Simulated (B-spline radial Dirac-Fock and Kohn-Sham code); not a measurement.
Method: multi-electron Dirac-Fock with separately optimised hole states, Breit and Lamb-shift corrections added in first order. Computed with a radial atomic solver. Correlation energy is missing from these numbers.

Question: Identify the element and charge state from the binding energies below (tabulated ground configuration; the least bound level is included).

```
level  binding energy (eV)
   2s              17501.8
2p1/2              16807.2
3d3/2               3349.5
   4s               1530.7
4p1/2               1393.3
4f7/2                709.4
   5s                650.0
```

Answer: Po²²⁺: Z = 84 with 62 electrons, [Kr] 4d10 4f14 5s2.

Question: Identify the element and charge state from the binding energies below (tabulated ground configuration; the least bound level is included).

| level | binding energy (eV) |
| --- | --- |
| 1s | 95186.9 |
| 2p1/2 | 20273.0 |
| 2p3/2 | 17947.9 |
| 3s | 8003.4 |
| 3p1/2 | 7734.7 |
| 3p3/2 | 7143.6 |
| 3d | 6732.3 |

Answer: Bi⁶²⁺: Z = 83 with 21 electrons, [Ar] 3d3. The hydrogen-like estimate √(E/Ry) = 83.6 for the K level lies 0.6 above Z (screening lowers it, relativity raises it); the outermost level, at 6732.3 eV, points to the charge.

Question: An atom or ion in its tabulated ground configuration has these computed binding energies (the last is its least bound level). Which is it?

```tsv
level	binding energy (eV)
2s	13568.9
2p1/2	13077.8
2p3/2	12027.9
3s	5095.4
3p1/2	4890.7
3p3/2	4633.4
3d	4332.1
```

Answer: Yb⁴⁹⁺: Z = 70 with 21 electrons, [Ar] 3d3.

Question: Identify the element and charge state from the binding energies below (tabulated ground configuration; the least bound level is included).

```csv
level,binding energy (eV)
K,168206.4
M2,11642.8
M3,9708.6
M4,9015.4
N2,5255.2
N3,4623.8
"N4,5",4228.6
```

Answer: Sg⁶¹⁺: Z = 106 with 45 electrons, [Kr] 4d9. The hydrogen-like estimate √(E/Ry) = 111.2 for the K level lies 5.2 above Z (screening lowers it, relativity raises it); the outermost level, at 4228.6 eV, points to the charge.
